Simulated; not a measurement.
Nudged elastic band run: Sn5Se8

The input (input.yaml):

```yaml
crystal:
  lattice:
    - [7.74, 0.0, 0.0]
    - [-3.87, 6.703037, 0.0]
    - [0.0, 0.0, 13.9]
  atoms:
    - { symbol: Sn, position: [-0.00851791, 0.00279471, 0.17778703] }
    - { symbol: Se, position: [0.32547956, 0.1706566, 0.29903254] }
    - { symbol: Se, position: [0.15912914, 0.33819221, 0.06449192] }
    - { symbol: Sn, position: [-0.00835432, 0.50584115, 0.17781751] }
    - { symbol: Se, position: [0.32647787, 0.67244765, 0.29940256] }
    - { symbol: Se, position: [0.15241847, 0.83500937, 0.05863137] }
    - { symbol: Sn, position: [0.49265697, 0.00548662, 0.15640363] }
    - { symbol: Se, position: [0.82500398, 0.17025823, 0.29894495] }
    - { symbol: Se, position: [0.66275627, 0.34506145, 0.05846605] }
    - { symbol: Sn, position: [0.49436136, 0.50576153, 0.17778309] }
    - { symbol: Se, position: [0.82571783, 0.6712209, 0.29451224] }
    - { symbol: Se, position: [0.66280413, 0.83514511, 0.05873627] }
    - { symbol: Sn, position: [0.15906885, 0.33851197, 0.41324233] }
basis:
  ecutwfc: 420.0
kpoints:
  mp_grid: { grid: [2, 2, 1] }
hamiltonian:
  xc: pbe
  pseudopotentials: { kind: paw, paw: { folder: soft_1 } }
scf:
  occupations: { method: gaussian, width: 0.05 }
  lower_state_search: "off"
neb:
  images: 7
  f_tol: 0.03
  initial_path: idpp
  max_iterations: 36
  spring: 1.0
  final_atoms:
    - { symbol: Sn, position: [-0.00734303, 0.00548662, 0.15640363] }
    - { symbol: Se, position: [0.32500398, 0.17025823, 0.29894495] }
    - { symbol: Se, position: [0.16275627, 0.34506145, 0.05846605] }
    - { symbol: Sn, position: [-0.00563864, 0.50576153, 0.17778309] }
    - { symbol: Se, position: [0.32571783, 0.6712209, 0.29451224] }
    - { symbol: Se, position: [0.16280413, 0.83514511, 0.05873627] }
    - { symbol: Sn, position: [0.49148209, 0.00279471, 0.17778703] }
    - { symbol: Se, position: [0.82547956, 0.1706566, 0.29903254] }
    - { symbol: Se, position: [0.65912914, 0.33819221, 0.06449192] }
    - { symbol: Sn, position: [0.49164568, 0.50584115, 0.17781751] }
    - { symbol: Se, position: [0.82647787, 0.67244765, 0.29940256] }
    - { symbol: Se, position: [0.65241847, 0.83500937, 0.05863137] }
    - { symbol: Sn, position: [0.65906885, 0.33851197, 0.41324233] }
  order_check: true
```

Command:

```bash
$ dft run input.yaml --threads 2 --pin off --max-ram 5120MiB --backend cpu --events-out ev --progress --plain --runs-dir out
```

Output, in part (warnings, iteration lines):

```
NEB end point (image 0): max|allowed force component| = 1.974e-2 eV/Å (the criterion of neb.relax_end_points is 1.000e-2)
NEB end point (image 8): max|allowed force component| = 1.973e-2 eV/Å (the criterion of neb.relax_end_points is 1.000e-2)
NEB iter   1: max|band force component| = 1.274e0 eV/Å  barrier→ = 1.4480 eV  barrier← = 1.4480 eV  Δτ_max = 0.2000 Å  (131 SCF iters)
NEB iter   2: max|band force component| = 8.907e-1 eV/Å  barrier→ = 1.0362 eV  barrier← = 1.0362 eV  Δτ_max = 0.2000 Å  (92 SCF iters)
NEB iter   3: max|band force component| = 9.936e-1 eV/Å  barrier→ = 0.7925 eV  barrier← = 0.7925 eV  Δτ_max = 0.1980 Å  (84 SCF iters)
NEB iter   4: max|band force component| = 1.115e0 eV/Å  barrier→ = 0.5106 eV  barrier← = 0.5106 eV  Δτ_max = 0.2000 Å  (74 SCF iters)
NEB iter   5: max|band force component| = 5.310e-1 eV/Å  barrier→ = 0.4143 eV  barrier← = 0.4143 eV  Δτ_max = 0.2000 Å  (68 SCF iters)
NEB iter   6: max|band force component| = 2.757e-1 eV/Å  barrier→ = 0.4155 eV  barrier← = 0.4155 eV  CI = image 6  Δτ_max = 0.1177 Å  (65 SCF iters)
NEB iter   7: max|band force component| = 1.418e-1 eV/Å  barrier→ = 0.4127 eV  barrier← = 0.4127 eV  CI = image 6  Δτ_max = 0.0509 Å  (61 SCF iters)
NEB iter   8: max|band force component| = 1.222e-1 eV/Å  barrier→ = 0.4113 eV  barrier← = 0.4113 eV  CI = image 6  Δτ_max = 0.0872 Å  (54 SCF iters)
NEB iter   9: max|band force component| = 1.390e-1 eV/Å  barrier→ = 0.4151 eV  barrier← = 0.4151 eV  CI = image 2  Δτ_max = 0.0417 Å  (62 SCF iters)
NEB iter  10: max|band force component| = 7.981e-2 eV/Å  barrier→ = 0.4106 eV  barrier← = 0.4106 eV  CI = image 6  Δτ_max = 0.0386 Å  (59 SCF iters)
NEB iter  11: max|band force component| = 6.807e-2 eV/Å  barrier→ = 0.4105 eV  barrier← = 0.4105 eV  CI = image 6  Δτ_max = 0.0206 Å  (46 SCF iters)
NEB iter  12: max|band force component| = 2.903e-2 eV/Å  barrier→ = 0.4105 eV  barrier← = 0.4105 eV  CI = image 6  Δτ_max = 0.0000 Å  (319 SCF iters)
```

The forces met the threshold. The profile has 2 maxima (images 2, 6) with wells between them (image 4): this band takes more than one step, which may be the mechanism or a detour left from its start path. By the program's own check the climbing image is a first-order saddle point (lowest curvatures found: -1.23 and 0.31 eV/Å²). Limits of this set-up: coarse k mesh, slab without dipole correction.

Final band (atoms are numbered from 1 in the order of the input):

| image | path coordinate (Å) | energy (eV) | Se5–Sn13 (Å) | Se11–Sn13 (Å) |
| --- | --- | --- | --- | --- |
| 0 | 0.00 | 0.00 | 2.74 | 4.76 |
| 1 | 0.61 | 0.20 | 2.67 | 4.18 |
| 2 | 1.21 | 0.41 | 2.66 | 3.61 |
| 3 | 1.82 | 0.24 | 2.68 | 3.02 |
| 4 | 2.42 | 0.12 | 2.74 | 2.74 |
| 5 | 3.03 | 0.24 | 3.01 | 2.68 |
| 6 | 3.63 | 0.41 | 3.61 | 2.66 |
| 7 | 4.24 | 0.20 | 4.18 | 2.67 |
| 8 | 4.84 | 0.00 | 4.76 | 2.74 |

The run took 23 min on 2 threads of Arm Neoverse V1 (shared host), peak memory 2.5 GiB.
